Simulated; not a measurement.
The numbers below are computed, except where a source is named.
Correlation energies from several functionals, in hartree. Species: He [He]; Rf2+ [Rn] 5f14 7s2. Code: a radial shooting solver on a logarithmic mesh with Libxc functionals. Model: non-relativistic Kohn-Sham, exchange-only B88, spin-polarised, spherical densities, point nucleus. Every spin shell is full or empty, so the densities are truly spherical. Functionals are evaluated on that one density, not self-consistently.

functional,He,Rf2+
PW92,-0.11165,-11.118
VWN5,-0.11204,-11.161
PZ,-0.11147,-11.133
LYP,-0.043671,-5.7069
P86,-0.042806,-7.4918
AM05,-0.097083,-10.535
SCAN,-0.037673,-6.7664
B95,-0.041553,-8.3964
Tao-Mo,-0.028485,-6.5736

Timing: of two timed runs behind this, the shorter needed 0.07 s of wall time and the longer 0.37 s, on one thread of Intel Xeon Platinum 8488C. The hosts were shared with other jobs.
